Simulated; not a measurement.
Species: AlOH$_{5}$, charge 0, singlet. AlOH5 (SMILES O.[AlH3]).
B3LYP-D3(BJ)/def2-TZVP minimum from the program:
```
Al
H 1 1.5857
H 1 1.5959 2 118.18
H 1 1.5959 2 118.18 3 -152.84
O 1 2.0444 2 102.84 3 103.58
H 5 0.9659 1 112.40 2 -118.99
H 5 0.9659 6 107.94 1 124.52
```
Charge 0, spin multiplicity 1.

Hartree-Fock and CCSD(T) correlation energies in hartree. Radicals and triplets start from unrestricted determinants; spin-orbit coupling is neglected. Correlated methods leave the cores frozen. No relativity.

```tsv
basis	X	E(HF)	E(corr, CCSD(T))
cc-pV(T+d)Z	3	-319.73322	-0.39929
cc-pV(Q+d)Z	4	-319.74299	-0.42347
cc-pV(5+d)Z	5	-319.74508	withheld
```

Problem. Fit E(corr) = E∞ + A/X³ to X = 3 and 4, predict X = 5, and compare with the run.

Solution. A = (-0.39929 - (-0.42347))/(1/27 - 1/64) = 1.1293; E∞ = -0.42347 - A/64 = -0.44111; at X = 5, E∞ + A/125 = -0.43208. The run gave -0.43140, 0.68 mEh above the prediction. The same form on X = 4 and 5 gives E∞ = -0.43972, 1.39 mEh above the first estimate.
